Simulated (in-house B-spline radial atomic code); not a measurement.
## Binding energies in Pu²⁺

NIST's tabulated ground configuration is [Rn] 5f6; each binding energy is the energy of the ion with one electron taken from that subshell, relaxed, less that of the parent. Computed with a B-spline radial code for spherical atoms: Dirac-Hartree-Fock, average of configuration, Fermi nucleus of rms radius 5.8948 fm. Energies include first-order Breit, QED and recoil terms.

```
subshell  X-ray name  binding energy (eV)   -ε (eV)  relaxation (eV)
      1s           K               121798  122700.3            107.8
      2s          L1              23130.4   23306.9             65.2
   2p1/2          L2              22283.7   22466.3             71.1
   2p3/2          L3              18073.2   18200.4             64.7
      3s          M1               5957.8    6019.4             37.7
   3p1/2          M2               5574.6    5637.1             39.4
   3p3/2          M3               4590.7    4638.8             35.8
   3d5/2          M5               3796.2    3840.6             38.4
      4s          N1               1583.5    1607.8             18.4
   4p1/2          N2               1409.1    1433.2             18.6
   4p3/2          N3               1147.5    1166.8             16.7
   4d3/2          N4                  870     888.4             17.0
   4d5/2          N5                822.3     839.4             16.5
      5s          O1                374.1     383.6              8.1
   5p1/2          O2                303.5     312.4              7.7
   5p3/2          O3                  241     248.1              6.7
   5d3/2          O4                134.7     140.6              5.7
   5d5/2          O5                125.3     130.7              5.4
      6s          P1                70.21     72.20             1.71
   6p1/2          P2                47.86     49.48             1.42
   6p3/2          P3                37.48     38.49             0.95
      5f           -                18.26     20.60             2.45
```

Relaxation = -ε minus the binding energy without Breit, QED and recoil terms.

Emission lines follow as differences of binding energies, with λ = 12398.42 eV·Å / E:

```json
{"line": "K-L3", "holes": "1s → 2p3/2", "energy (eV)": "103725.2", "wavelength (Å)": "0.11953"}
{"line": "K-L2", "holes": "1s → 2p1/2", "energy (eV)": "99514.7", "wavelength (Å)": "0.12459"}
{"line": "K-M3", "holes": "1s → 3p3/2", "energy (eV)": "117207.7", "wavelength (Å)": "0.10578"}
{"line": "L3-M5", "holes": "2p3/2 → 3d5/2", "energy (eV)": "14277.0", "wavelength (Å)": "0.86842"}
{"line": "L1-M3", "holes": "2s → 3p3/2", "energy (eV)": "18539.7", "wavelength (Å)": "0.66875"}
{"line": "L3-M1", "holes": "2p3/2 → 3s", "energy (eV)": "12115.4", "wavelength (Å)": "1.0234"}
{"line": "L2-N4", "holes": "2p1/2 → 4d3/2", "energy (eV)": "21413.7", "wavelength (Å)": "0.57899"}
```

(1) What screening constant σ does Moseley's law, E = (3/4)·13.6057 eV·(Z - σ)², need for K-L3?

Moseley's non-relativistic formula needs a falling, then negative, screening constant for heavy elements, because relativity binds the 1s electron more strongly than the formula allows.

(2) What does it cost to remove both a 4p3/2 and a 5d5/2 electron?

(3) What does it cost to remove both a 4d5/2 and a 4d3/2 electron?

(4) What does it cost to remove both a 2p1/2 and a 3d5/2 electron?

Answers

(1) σ = -6.82.

(2) 1293.3 eV, which is 20.48 eV more than the two single binding energies together.

(3) 1729.7 eV, which is 37.43 eV more than the two single binding energies together.

(4) 26216 eV, which is 136.2 eV more than the two single binding energies together.

Run times: 39 timed runs behind this took 1.4 to 1.9 s of wall time each (median 1.7 s), on one thread (processor not recorded).
